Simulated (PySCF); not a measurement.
SMILES F[C@@H]1C=C[C@@H]2C[C@]12Cl, C6H6ClF

Molfile (atoms numbered from 1):
```
C6H6ClF
     RDKit          3D

 14 15  0  0  0  0  0  0  0  0999 V2000
    0.6678   -1.4235    1.6429 F   0  0  0  0  0  0  0  0  0  0  0  0
    0.7695   -1.0298    0.3227 C   0  0  2  0  0  0  0  0  0  0  0  0
    1.5115    0.2793    0.2030 C   0  0  0  0  0  0  0  0  0  0  0  0
    0.7806    1.2155   -0.3867 C   0  0  0  0  0  0  0  0  0  0  0  0
   -0.5735    0.7190   -0.7275 C   0  0  2  0  0  0  0  0  0  0  0  0
   -1.4153    0.2995    0.4553 C   0  0  0  0  0  0  0  0  0  0  0  0
   -0.5961   -0.7187   -0.2709 C   0  0  2  0  0  0  0  0  0  0  0  0
   -1.3759   -1.9852   -1.1905 Cl  0  0  0  0  0  0  0  0  0  0  0  0
    1.2751   -1.8543   -0.1962 H   0  0  0  0  0  0  0  0  0  0  0  0
    2.5083    0.3782    0.5919 H   0  0  0  0  0  0  0  0  0  0  0  0
    1.0920    2.2222   -0.6016 H   0  0  0  0  0  0  0  0  0  0  0  0
   -1.0611    1.0521   -1.6297 H   0  0  0  0  0  0  0  0  0  0  0  0
   -1.0988    0.5810    1.4487 H   0  0  0  0  0  0  0  0  0  0  0  0
   -2.4847    0.2642    0.3165 H   0  0  0  0  0  0  0  0  0  0  0  0
  1  2  1  0
  2  3  1  0
  3  4  2  0
  4  5  1  0
  5  6  1  0
  6  7  1  0
  7  8  1  6
  7  2  1  0
  7  5  1  0
  2  9  1  6
  3 10  1  0
  4 11  1  0
  5 12  1  6
  6 13  1  0
  6 14  1  0
M  END
```

Computed with TDDFT B3LYP/def2-SVPD circular dichroism and optical rotation, one conformer, gas phase (PySCF). Geometry: GFN2-xTB.

States above about 7.2 eV (minus the energy of the highest occupied orbital) lie near or above the ionisation threshold and depend on the basis.

(1) Draw the ECD and absorption spectra from the lowest 12 states, each a Gaussian of half-width 0.35 eV at 1/e height.

Results:

(1) 
| E (eV) | λ (nm) | Δε (L mol⁻¹ cm⁻¹) | ε (L mol⁻¹ cm⁻¹) |
| --- | --- | --- | --- |
| 5.08 | 244 | -1.74 | 217 |
| 5.18 | 239 | -3.63 | 452 |
| 5.28 | 235 | -6.43 | 801 |
| 5.38 | 230 | -9.67 | 1210 |
| 5.48 | 226 | -12.34 | 1550 |
| 5.58 | 222 | -13.34 | 1720 |
| 5.68 | 218 | -12.15 | 1680 |
| 5.78 | 214 | -9.16 | 1550 |
| 5.88 | 211 | -5.33 | 1490 |
| 5.98 | 207 | -1.61 | 1630 |
| 6.08 | 204 | +1.50 | 1950 |
| 6.18 | 200 | +3.96 | 2280 |
| 6.28 | 197 | +6.10 | 2470 |
| 6.38 | 194 | +8.54 | 2450 |
| 6.48 | 191 | +12.03 | 2350 |
| 6.58 | 188 | +16.93 | 2310 |
| 6.68 | 185 | +22.55 | 2410 |
| 6.78 | 183 | +27.04 | 2560 |
| 6.88 | 180 | +28.39 | 2610 |
| 6.98 | 178 | +25.69 | 2490 |
| 7.08 | 175 | +19.74 | 2310 |
| 7.18 | 173 | +12.43 | 2250 |
| 7.28 | 170 | +5.67 | 2480 |
| 7.38 | 168 | +0.78 | 3030 |
| 7.48 | 166 | -1.51 | 3750 |
| 7.58 | 163 | -1.17 | 4350 |

Δε uses R in velocity form, ε uses f in length form. Only the states computed contribute, so the short-wavelength end is incomplete.

Time and hardware: a run of the PySCF calculation behind this (14 atoms in its input) took 1.8 min on one thread of Arm Neoverse V1, with a peak memory of 0.93 GiB. The host was shared, so the time is rough.
